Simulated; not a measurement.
Trial structure: BH2 (intended: SMILES [BH2]), all coordinates scaled by 0.88.

```xyz
3

B      0.0042     0.2947     0.0230
H     -0.9210    -0.1352     0.0020
H      0.9168    -0.1595    -0.0250
```
Charge 0, spin multiplicity 2.

Where does a relaxation with frozen-core CCSD(T)/def2-TZVP, unrestricted take it?

After 5 energy evaluations the energy has fallen by 22.0 kcal/mol and the intended bonds are there. The end point (C2v): minimum.

Final geometry:
Bonds (Å): B1–H2 1.191, B1–H3 1.191; angles (°): H2–B1–H3 129.0.

At the end point <S²> of the reference = 0.75. Bonds are judged by distance (1.2 times the sum of covalent radii, 1.32 for bridging hydrogen, 1.5 where pieces are held stiffly; atoms across a flat four-ring of two O, N, S or halogen bridges, and doubly bridged s-block atoms, are not joined).
